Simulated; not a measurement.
Reactions of Cl$_{2}$H$_{6}$N$_{2}$OSi$_{2}$ (`N[SiH](O)[Si](N)(Cl)Cl`).

Isolated molecules relaxed with PBE0-D4/def2-TZVP; ΔE leaves out vibrations. CCSD(T)/CBS adds triple-zeta CCSD(T) − MP2 to the extrapolated MP2 energy (def2 sets, frozen cores). This one scheme is used for every species. DFT in def2-TZVPP. def2 core potentials past Kr. For Sn outer-core shells are correlated without core-valence functions, which leaves a few kJ/mol of doubt a bond. Each species was taken in one conformer, which may not be the lowest.

| reaction | PBE0-D4 (kJ/mol) | ωB97M-V (kJ/mol) | CCSD(T)/CBS(def2) (kJ/mol) |
| --- | --- | --- | --- |
| `N[SiH](O)[Si](N)(Cl)Cl` + `N[SiH](F)Cl` → `N[SiH](O)F` + `N[SiH](Cl)[Si](N)(Cl)Cl` | -18 | -16 | -19 |
| `N[SiH](O)[Si](N)(Cl)Cl` + `CC` → `C[Si](N)(Cl)Cl` + `C[SiH](N)O` | -57 | -73 | -68 |
| `N[SiH](O)[Si](N)(Cl)Cl` + `N[SiH2]O[SiH](N)Cl` → `N[SiH](Cl)[Si](N)(Cl)Cl` + `N[SiH2]O[SiH](N)O` | -14 | -14 | -15 |
| `N[SiH](O)[Si](N)(Cl)Cl` + `F[SiH2][SiH3]` → `N[Si](F)(Cl)Cl` + `N[SiH](O)[SiH2][SiH3]` | -32 | -33 | -33 |
| `N[SiH](O)[Si](N)(Cl)Cl` + `N[SiH](Cl)CCl` → `N[SiH](O)CCl` + `N[SiH](Cl)[Si](N)(Cl)Cl` | -9 | -9 | -10 |
| `N[SiH](O)[Si](N)(Cl)Cl` + `C=NO` → `C=N[SiH](N)O` + `N[Si](O)(Cl)Cl` | -310 | -337 | -341 |
| `N[SiH](O)[Si](N)(Cl)Cl` + `N[SiH2][O][SnH3]` → `N[SiH](O)[SnH3]` + `N[SiH2]O[Si](N)(Cl)Cl` | -115 | -121 | -116 |
| `N[SiH](O)[Si](N)(Cl)Cl` + `N[Si@@H](F)S[Si@@H](N)F` → `N[SiH](F)[Si](N)(Cl)Cl` + `N[Si@H](F)S[Si@@H](N)O` | -12 | -7 | -9 |
| `N[SiH](O)[Si](N)(Cl)Cl` + `CO[SiH](N)O` → `N[Si@H](O)O[Si@@H](N)O` + `C[Si](N)(Cl)Cl` | -241 | -261 | -261 |
| `N[SiH](O)[Si](N)(Cl)Cl` + H₂S → `N[SiH](O)S` + `N[SiH](Cl)Cl` | -63 | -74 | -73 |

Largest T1 diagnostic: 0.014, for `C=NO`.

Wall-clock times of runs on species here (3 to 15 atoms): PBE0-D4/def2-TZVPP single point (28 runs), 0.25 to 19 s each on 2 to 4 threads, plus one NVIDIA H100 GPU for 10 of the runs; PBE0-D4/def2-TZVP vibrational analysis (14 runs), 2.9 s to 3.3 min each on 2 to 4 threads, plus one NVIDIA H100 GPU for one of the runs. They ran on various AMD EPYC, Arm Neoverse and Intel Xeon processors (where recorded). Some hosts and some GPUs were shared, and the program was a development build.
